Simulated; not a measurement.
# What each rung costs, and what it gives

Saddle point of C₂H₆FSi, doublet (SiH₃F ([F][SiH3]) + C₂H₃ ([CH][CH2]) → SiH₂F ([F][SiH2]) + C₂H₄ (C=C); bonds formed: H1–C4; bonds broken: H1–Si2), PBE0-D4/def2-TZVP structure:

```tsv
atom	x (Å)	y (Å)	z (Å)
H1	0.4495	0.0068	0.5449
Si2	1.5849	-0.9367	-0.0032
F3	1.1106	-1.4040	-1.4638
C4	-0.9508	0.8971	0.6856
C5	-1.7041	0.8207	-0.3808
H6	1.7534	-2.1521	0.8346
H7	2.8813	-0.2252	-0.1483
H8	-1.0532	1.4182	1.6291
H9	-1.4152	0.2278	-1.2458
H10	-2.6565	1.3474	-0.4524
```

Barriers are electronic and count from the start structure reached by relaxing down the imaginary mode. Spin–orbit coupling is left out.

Computed with an electronic-structure code (basis: as named in each row); correlated methods freeze the cores; orbitals are unrestricted. B3LYP uses VWN-RPA correlation. Extrapolation: Hartree–Fock as exp(−7.88 √X), correlation as X^−2.97.

Times are rough, for one single point on 8 threads of a shared host (AMD EPYC 9R45).

The estimate by CCSD(T) at an estimated basis limit (MP2 extrapolated from triple and quadruple zeta, plus CCSD(T) − MP2 in triple zeta) is 30.0 kJ/mol.

```tsv
method	basis	time (s)	barrier (kJ/mol)	method less estimate
HF	STO-3G	under 1	61.9	31.9
PBE-D4	STO-3G	under 1	-24.0	-54.0
SPW92	def2-SVP	under 1	-18.9	-48.8
B3LYP-D4	6-31G	under 1	8.5	-21.5
PBE-D4	def2-SVP	under 1	2.0	-27.9
PBE0-D4	def2-SVP	under 1	13.9	-16.0
SPW92	def2-TZVPP	under 1	-17.2	-47.2
PBE-D4	def2-TZVPP	under 1	3.3	-26.6
BLYP-D4	def2-TZVPP	under 1	9.5	-20.5
PBE0-D4	def2-TZVPP	under 1	15.1	-14.9
B3LYP-D4	def2-TZVPP	under 1	18.0	-12.0
BHLYP-D4	def2-TZVPP	under 1	30.9	0.9
CAM-B3LYP-D4	def2-TZVPP	under 1	23.7	-6.3
wB97M-V	def2-SVP	1	24.7	-5.2
r2SCAN-D4	def2-TZVPP	1	16.7	-13.3
B2PLYP	def2-TZVPP	1	26.5	-3.5
PBE-QIDH	def2-TZVPP	1	26.6	-3.4
r2SCAN0-D4	def2-TZVPP	1	23.3	-6.7
RPA on PBE	def2-TZVPP	1	34.4	4.4
B97M-V	def2-TZVPP	2	17.2	-12.8
wB97X-V	def2-TZVPP	2	23.9	-6.0
wB97M-V	def2-TZVPP	2	26.8	-3.1
CCSD(T)	def2-SVP	2	37.5	7.5
MP2	def2-QZVPP	6	33.5	3.6
CCSD(T)	def2-TZVPP	41	31.7	1.7
```

All methods are single points on the PBE0-D4 structures; a negative value means that the method puts the saddle structure below the start.

No T1 diagnostic of these runs exceeds 0.031. ⟨S²⟩ of the unrestricted Hartree–Fock references: 0.75 to 0.96 (a pure state has 0.75). The unrestricted reference is spin-contaminated, which hurts MP2 most.

Radical steps of this kind take place in plasma deposition and etching.

Labels in which every atom is bracketed show which atoms are joined, not bond orders.
